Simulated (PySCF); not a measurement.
Record of a relaxation.

Compound: C3H2BrFO2.
Numbering: `[O:1]=[C:2]([OH:3])/[C:4]([Br:5])=[CH:6]\[F:7]` (hydrogens: H8 on O3; H9 on C6)

Computed by this run: PBE0-D3(BJ)/def2-SVP geometry optimisation, gas phase (PySCF); density fitting, grid level 1; the optimiser is geomeTRIC in internal coordinates, started from a GFN2-xTB structure with every atom displaced at random (about 0.01 Å). The frame can shift and turn from step to step; on so coarse a grid that alone can change the energy by a few meV, and forces under 0.02 eV/Å are noise.

Step 0: E = -79965.5952 eV, largest atomic force 2.501 eV/Å
```
atom  x, y, z in Å  |  force x, y, z in eV/Å
O1      1.168   -1.097    0.936   -0.520   1.370  -0.950
C2      0.915   -0.118    0.243    1.336  -1.722   1.226
O3      1.828    0.748   -0.170    1.867   0.125   0.329
C4     -0.397    0.254   -0.257   -2.198  -0.270  -0.168
Br5    -0.557    1.791   -1.329   -0.159   0.107  -0.091
C6     -1.551   -0.427   -0.003    1.906  -0.561   0.731
F7     -1.562   -1.531    0.735   -0.074   0.617  -0.416
H8      2.741    0.508    0.164   -1.560   0.043  -0.329
H9     -2.526   -0.145   -0.353   -0.596   0.291  -0.332
```

Step 1: E = -79965.7122 eV, largest atomic force 0.214 eV/Å
```
atom  x, y, z in Å  |  force x, y, z in eV/Å
O1      1.078   -1.066    0.900    0.192   0.094  -0.013
C2      0.922   -0.085    0.219   -0.125  -0.077  -0.053
O3      1.921    0.724   -0.135   -0.197   0.006  -0.008
C4     -0.413    0.312   -0.300   -0.049  -0.096   0.083
Br5    -0.656    1.837   -1.380    0.141  -0.084   0.094
C6     -1.505   -0.417   -0.002   -0.104   0.001   0.007
F7     -1.482   -1.501    0.731   -0.072   0.049  -0.041
H8      2.703    0.332    0.280    0.157   0.071  -0.023
H9     -2.511   -0.154   -0.347    0.058   0.037  -0.046
```

Step 2: E = -79965.6892 eV, largest atomic force 0.463 eV/Å
```
atom  x, y, z in Å  |  force x, y, z in eV/Å
O1      1.182   -1.064    0.913   -0.090  -0.033   0.004
C2      0.940   -0.102    0.230   -0.086  -0.316   0.176
O3      1.872    0.763   -0.167    0.139  -0.069   0.087
C4     -0.419    0.247   -0.257    0.272  -0.065   0.110
Br5    -0.523    1.792   -1.320   -0.430   0.099  -0.143
C6     -1.544   -0.444    0.010   -0.240   0.261  -0.208
F7     -1.645   -1.534    0.727    0.425   0.033   0.055
H8      2.708    0.442    0.208   -0.025   0.022  -0.024
H9     -2.514   -0.117   -0.378    0.035   0.069  -0.058
```

Step 3: E = -79965.7349 eV, largest atomic force 0.163 eV/Å
```
atom  x, y, z in Å  |  force x, y, z in eV/Å
O1      1.142   -1.076    0.912   -0.083   0.017  -0.041
C2      0.929   -0.107    0.231    0.038  -0.102   0.083
O3      1.886    0.741   -0.147    0.020   0.046  -0.021
C4     -0.417    0.273   -0.273    0.043   0.098  -0.053
Br5    -0.602    1.808   -1.344   -0.023   0.061  -0.043
C6     -1.534   -0.423   -0.002    0.150  -0.035   0.054
F7     -1.539   -1.507    0.730   -0.100  -0.070   0.031
H8      2.712    0.404    0.235   -0.056   0.008  -0.019
H9     -2.520   -0.128   -0.375    0.011  -0.022   0.009
```

Step 4: E = -79965.7282 eV, largest atomic force 0.333 eV/Å
```
atom  x, y, z in Å  |  force x, y, z in eV/Å
O1      1.121   -1.083    0.905    0.152   0.111  -0.046
C2      0.934   -0.104    0.231   -0.173   0.107  -0.118
O3      1.890    0.746   -0.145    0.051  -0.126   0.101
C4     -0.407    0.285   -0.277   -0.047  -0.178   0.117
Br5    -0.642    1.814   -1.353    0.107  -0.048   0.054
C6     -1.509   -0.429    0.007   -0.324   0.022  -0.073
F7     -1.552   -1.515    0.737    0.193   0.070  -0.014
H8      2.714    0.404    0.234    0.058   0.025  -0.006
H9     -2.493   -0.134   -0.372   -0.016   0.016  -0.013
```

Step 5: E = -79965.7359 eV, largest atomic force 0.096 eV/Å
```
atom  x, y, z in Å  |  force x, y, z in eV/Å
O1      1.128   -1.080    0.911    0.060   0.062  -0.043
C2      0.931   -0.107    0.231   -0.089   0.023  -0.028
O3      1.888    0.742   -0.147    0.036  -0.054   0.049
C4     -0.411    0.279   -0.276   -0.023  -0.051   0.034
Br5    -0.619    1.811   -1.349    0.039   0.002   0.009
C6     -1.521   -0.426    0.002   -0.084  -0.011  -0.005
F7     -1.547   -1.512    0.732    0.051   0.020  -0.003
H8      2.713    0.404    0.235    0.014   0.013  -0.008
H9     -2.506   -0.128   -0.373   -0.006  -0.005  -0.005
```

Step 6: E = -79965.7367 eV, largest atomic force 0.051 eV/Å
```
atom  x, y, z in Å  |  force x, y, z in eV/Å
O1      1.137   -1.077    0.903   -0.028  -0.029   0.011
C2      0.929   -0.103    0.228    0.041  -0.002  -0.003
O3      1.887    0.746   -0.145   -0.021   0.041  -0.022
C4     -0.416    0.279   -0.275   -0.001   0.001   0.005
Br5    -0.617    1.813   -1.348    0.005  -0.019   0.015
C6     -1.525   -0.428    0.003   -0.010   0.002   0.000
F7     -1.539   -1.512    0.737    0.017   0.009  -0.007
H8      2.712    0.405    0.233   -0.003  -0.001   0.000
H9     -2.511   -0.139   -0.371   -0.001  -0.001   0.000
```

Step 7: E = -79965.7365 eV, largest atomic force 0.061 eV/Å
```
atom  x, y, z in Å  |  force x, y, z in eV/Å
O1      1.135   -1.079    0.901    0.051   0.017  -0.005
C2      0.929   -0.104    0.228   -0.049  -0.015  -0.004
O3      1.882    0.750   -0.148    0.020  -0.027   0.027
C4     -0.417    0.277   -0.273   -0.019   0.047  -0.032
Br5    -0.611    1.812   -1.345   -0.029  -0.001  -0.003
C6     -1.526   -0.430    0.004    0.060  -0.001   0.013
F7     -1.531   -1.513    0.739   -0.042  -0.019   0.001
H8      2.709    0.413    0.228    0.006   0.004  -0.002
H9     -2.514   -0.143   -0.369    0.002  -0.006   0.006
```

Step 8: E = -79965.7368 eV, largest atomic force 0.020 eV/Å
```
atom  x, y, z in Å  |  force x, y, z in eV/Å
O1      1.138   -1.078    0.901    0.012   0.003  -0.004
C2      0.929   -0.103    0.228   -0.009  -0.008  -0.001
O3      1.883    0.750   -0.147    0.003  -0.001   0.006
C4     -0.417    0.277   -0.273   -0.003   0.016  -0.009
Br5    -0.616    1.812   -1.345   -0.010   0.000   0.000
C6     -1.525   -0.430    0.005    0.019  -0.003   0.007
F7     -1.534   -1.514    0.739   -0.011  -0.008   0.000
H8      2.710    0.412    0.229    0.000   0.003  -0.002
H9     -2.512   -0.143   -0.369    0.000  -0.003   0.004
```

Q: Summarise the path.

A: The energy falls by 13.66 kJ/mol from step 0 to step 8; nine tenths of that is first reached at step 3. It rises by more than 0.2 meV at steps 2 and 4. The largest force goes from 2.501 to 0.020 eV/Å. Among the bonds C2–C4 changes most (a near tie, within 0.001 Å, with another), from 1.453 to 1.485 Å; the atoms move by 0.055 Å rms after alignment.

What follows is the cost of the whole optimisation. Time: 62 s wall; peak memory 0.53 GiB. Hardware: one thread of an Arm Neoverse V2, no GPU, shared host.
